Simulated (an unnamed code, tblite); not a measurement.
Cost and result up the ladder for Cu(C2H4)Me (C₃H₇Cu) (11 atoms). Charge 0, multiplicity 1. Geometry: PBE-D4/def2-SVP.

```
atom   x (Å)   y (Å)   z (Å)
 Cu1   0.027   0.184  -0.231
  C2  -0.610  -1.466   0.878
  C3   0.228  -0.686   1.647
  H4  -1.707  -1.362   0.936
  H5  -0.232  -2.342   0.324
  H6   1.304  -0.912   1.735
  H7  -0.171   0.068   2.347
  C8   0.260   1.434  -1.674
  H9   1.312   1.475  -2.030
 H10  -0.041   2.465  -1.387
 H11  -0.369   1.142  -2.545
```

The unnamed code on 4 threads of Arm Neoverse V1 on a shared host; xTB runs through tblite. Times are rough, summed over both states, and most runs start from the orbitals of an earlier one. PBE0-D4/def2-TZVP serves as the yardstick here, not as an exact answer. The other state is a triplet.

The xTB rows come from tblite.

xTB has no spin-polarisation term.

```json
{"level": "GFN2-xTB", "functions": "28"}
{"level": "GFN1-xTB", "functions": "35"}
{"level": "PBE-D4/def2-TZVP", "functions": "180", "wall time": "6.4 s"}
{"level": "PBE0-D4/def2-TZVP (with forces)", "functions": "180", "wall time": "13 s"}
{"level": "r2SCAN-D4/def2-TZVP", "functions": "180", "wall time": "15 s"}
```

**Question.** Estimate what each level gives for the vertical triplet (eV).

**Answer.** 
| level | vertical triplet (eV) | difference from PBE0-D4/def2-TZVP (eV) |
| --- | --- | --- |
| GFN2-xTB | 3.00 | 0.18 |
| GFN1-xTB | 3.01 | 0.19 |
| PBE-D4/def2-TZVP | 3.00 | 0.18 |
| PBE0-D4/def2-TZVP (with forces) | 2.82 | 0.00 |
| r2SCAN-D4/def2-TZVP | 2.84 | 0.03 |
